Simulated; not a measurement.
`C#[C][Ga]([F])[F]` + `CCO` → `C#COCC` + `[F][GaH][F]`  (substitution at a C–Ga bond)

Gas-phase electronic energies from the program, PBE0-D4/def2-TZVP geometries. CBS: MP2 limit from def2 TZ/QZ plus the TZ coupled-cluster correction, frozen cores. DFT in def2-TZVPP. B3LYP here is the variant with VWN-RPA as its local correlation; programs differ in this. For Ga outer-core shells are correlated without core-valence functions, which leaves a few kJ/mol of doubt a bond. Scalar relativity is left out up to krypton. One conformer a species, not always the lowest.

Q: Is it downhill or uphill in electronic energy at CCSD(T)/CBS, and by how much? (Estimate.)

A: the program gave: Uphill: ΔE = +111.8 kJ/mol.

Q: What do these levels give: PBE-D4, r2SCAN-D4, B3LYP-D4, r2SCAN, PBE0, B3LYP, HF/def2-TZVPP, CCSD(T)/def2-TZVPP, HF/def2-QZVPP, MP2/def2-QZVPP, HF/CBS(def2), CCSD/CBS(def2)? (An estimate is asked.)

A: The calculation gave: PBE-D4 82.6, r2SCAN-D4 90.9, B3LYP-D4 89.6, r2SCAN 91.5, PBE0 90.8, B3LYP 91.5, HF/def2-TZVPP 107.0, CCSD(T)/def2-TZVPP 112.6, HF/def2-QZVPP 105.9, MP2/def2-QZVPP 113.8, HF/CBS(def2) 105.7, CCSD/CBS(def2) 112.8 kJ/mol.

Largest T1 diagnostic among the species: 0.015.

In def2-TZVPP, CCSD(T) changes the Hartree–Fock value by +5.6 kJ/mol (the triples alone add −1.1 kJ/mol) and MP2 changes it by +7.7 kJ/mol. From PBE to PBE0 (25 % exact exchange), in def2-TZVPP and without D4, ΔE moves by +6.8 kJ/mol.

Wall times of runs on species here (4 to 11 atoms): PBE-D4/def2-TZVPP single point (4 runs), 0.65 to 2.1 s each; r2SCAN-D4/def2-TZVPP single point (4 runs), 1.4 to 3.2 s each; PBE0-D4/def2-TZVP relaxation (4 runs), 4.8 to 21 s each; PBE0-D4/def2-TZVP vibrational analysis (3 runs), 9 to 70 s each. They ran on 2 to 4 threads of Arm Neoverse V2 or Intel Xeon 6975P-C (where recorded). Some hosts were shared, and the program was a development build.
